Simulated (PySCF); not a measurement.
Compound: tetrahydrofurfuryl alcohol, C5H10O2.
SMILES: `OC[C@@H]1CCCO1`

Level: PBE0/def2-SVPD in PySCF, non-relativistic, on one gas-phase PBE0-D3(BJ)/def2-SVP geometry that isn't relaxed in the solvent. The solvent is an IEF-PCM continuum (cavity from Bondi-type radii × 1.2), and excitations are vertical TDDFT with non-equilibrium linear response and a frozen core. Only the electrostatic response of the medium enters.

Gas-phase singlets (H = HOMO, L = LUMO):

```json
{"state": "S1", "E (eV)": "6.764", "λ (nm)": "183", "f": "0.003", "leading configuration": "H→L 92%"}
{"state": "S2", "E (eV)": "7.321", "λ (nm)": "169", "f": "0.001", "leading configuration": "H→L+1 68%"}
{"state": "S3", "E (eV)": "7.412", "λ (nm)": "167", "f": "0.008", "leading configuration": "H→L+2 76%"}
{"state": "S4", "E (eV)": "7.524", "λ (nm)": "165", "f": "0.006", "leading configuration": "H-1→L 40%"}
{"state": "S5", "E (eV)": "7.735", "λ (nm)": "160", "f": "0.028", "leading configuration": "H→L+3 54%"}
```

Q: How does the list change in chloroform (ε = 4.711)?

A: 
```
state  E (eV)  λ (nm)      f  leading configuration  change by rank (eV)
   S1   6.823     182  0.007                H→L 94%               +0.059
   S2   7.394     168  0.001              H→L+1 75%               +0.073
   S3   7.503     165  0.007              H→L+2 93%               +0.091
   S4   7.652     162  0.007              H-1→L 41%               +0.128
   S5   7.846     158  0.039              H→L+3 57%               +0.111
```

Q: The ground-state energy changes by -0.175 eV from gas to chloroform. By how much does the total energy of gas-phase S3 change?

A: E(S3) = E(S0) + excitation energy, so it changes by -0.175 + 0.091 = -0.084 eV: it is lowered less than the ground state, which is what a blue shift means. This is the vertical state, with the slow part of the continuum still set for S0.

Q: How do the frontier levels move from gas to chloroform?

A: 
| orbital | gas (eV) | solvent (eV) | change (eV) |
| --- | --- | --- | --- |
| LUMO+2 | 1.23 | 1.39 | +0.16 |
| LUMO+1 | 1.18 | 1.27 | +0.09 |
| LUMO | 0.57 | 0.75 | +0.18 |
| HOMO | -7.33 | -7.29 | +0.04 |
| HOMO-1 | -8.09 | -8.16 | -0.07 |
| HOMO-2 | -9.16 | -9.09 | +0.07 |
| HOMO-3 | -9.42 | -9.32 | +0.10 |

The HOMO–LUMO gap goes from 7.90 to 8.04 eV. Rows go by rank; for HOMO-3, HOMO-2, LUMO, LUMO+1 and LUMO+2 the atom shares or the degeneracy differ between the runs, so the row needn't follow one orbital.

Time and hardware: of two timed runs behind this (TDDFT PBE0/def2-SVPD; inputs of 17 atoms), the shorter took 39 s of wall time and the longer 42 s, on one thread of AMD EPYC 7R43. The hosts were shared, so the times are rough.
